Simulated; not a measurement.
Reactions of CH₇FSiSn (`C[SiH2][SnH2][F]`).

Program: an electronic-structure code. Geometries: PBE0-D4/def2-TZVP. ΔE: electronic, gas phase. CCSD(T)/CBS is the MP2 limit (def2-TZVPP, def2-QZVPP) plus CCSD(T) − MP2 in def2-TZVPP, frozen cores. This one scheme is used for every species. Functionals use def2-TZVPP. def2 core potentials past Kr. For Sb, Sn outer-core shells are correlated without core-valence functions, which leaves a few kJ/mol of doubt a bond. Each species was taken in one conformer, which may not be the lowest.

| reaction | PBE-D4 (kcal/mol) | CCSD(T)/CBS(def2) (kcal/mol) |
| --- | --- | --- |
| `C[SiH2][SnH2][F]` + HCl → `C[SiH2]Cl` + `[F][SnH3]` | -14.3 | -16.5 |
| `C[SiH2][SnH2][F]` + PH₃ → `C[SiH2]P` + `[F][SnH3]` | 2.6 | 2.8 |
| `C[SiH2][SnH2][F]` + `F[SiH2][SiH3]` → `C[SiH2][SiH2][SiH2]F` + `[F][SnH3]` | 3.9 | 5.7 |
| `C[SiH2][SnH2][F]` + `N[SiH2]F` → `C[SiH2]N[SiH2]F` + `[F][SnH3]` | -3.1 | -6.3 |
| `C[SiH2][SnH2][F]` + `[SH][SbH2]` → `C[SiH2][S][SbH2]` + `[F][SnH3]` | -6.9 | -8.7 |
| `C[SiH2][SnH2][F]` + `OC(F)(F)F` → `C[SiH2]OC(F)(F)F` + `[F][SnH3]` | -11.0 | -15.2 |
| `C[SiH2][SnH2][F]` + H–F → `[F][SnH2][F]` + `C[SiH3]` | -5.3 | -6.7 |

Largest T1 diagnostic: 0.014, for `[F][SnH2][F]`.

Wall times of runs on species here (2 to 10 atoms): CCSD(T)/def2-QZVPP single point (3 runs), 0.75 to 10 s each on 2 threads; PBE0-D4/def2-TZVP vibrational analysis (12 runs), 1.2 s to 1.9 min each on 2 to 4 threads. They ran on Arm Neoverse V1 or Arm Neoverse V2 (where recorded). Some hosts were shared, and the program was a development build.
